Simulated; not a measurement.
Compare A (`CCOC(F)(F)F`) with its isomer B (`COC(F)C(F)F`).

Program: an electronic-structure code. Geometries: PBE0-D4/def2-TZVP. ΔE: electronic, gas phase. CCSD(T)/CBS adds triple-zeta CCSD(T) − MP2 to the extrapolated MP2 energy (def2 sets, frozen cores). Functionals use def2-TZVPP. B3LYP here is the variant with VWN-RPA as its local correlation; programs differ in this. Each species was taken in one conformer, which may not be the lowest.

(1) Which isomer does CCSD(T)/CBS put lower? Give the gap. (Estimate.)

(2) Give E(B) − E(A) in kcal/mol with ωB97M-V, PBE-D4, PBE0-D4, HF/def2-TZVPP, B2PLYP, r2SCAN-D4, B3LYP. (An estimate is asked.)

(3) Does the order hold for the free energy at 298.15 K (harmonic terms from PBE0-D4)? (Best estimate.)

Largest T1 diagnostic: 0.012.

## Answers

(1) Computed: A, by 20.5 kcal/mol.

(2) Computed: ωB97M-V 21.5, PBE-D4 20.0, PBE0-D4 21.6, HF/def2-TZVPP 22.0, B2PLYP 20.2, r2SCAN-D4 22.3, B3LYP 19.3. None reverses the order clearly.

(3) The program gave: Yes: G(B) − G(A) = +20.8 kcal/mol, for one conformer each. Modes under 60 cm⁻¹, often nearly free rotors, make the harmonic entropy too high.

Leaving LDA and LC-ωPBE aside and taking each functional with its dispersion term where it has one, the values, not all of them listed here, spread over 5.6 kcal/mol, from BLYP-D4 to r2SCAN0-D4. LDA lies +2.8 kcal/mol from PBE without D4. From PBE to PBE0 (25 % exact exchange), in def2-TZVPP and without D4, E(B) − E(A) moves by +1.7 kcal/mol.

Wall-clock times of runs on species here (12 atoms): BLYP-D4/def2-TZVPP single point (2 runs), 1.4 to 4.5 s each on 2 to 8 threads, plus one NVIDIA H100 GPU for one of the runs; CCSD(T)/def2-TZVPP single point (2 runs), 8.5 s to 5.7 min each on 2 to 8 threads, plus one NVIDIA H100 GPU for one of the runs. The processor was Arm Neoverse V2 (where recorded). Some hosts and some GPUs were shared, so the times are rough. The program was a development build.
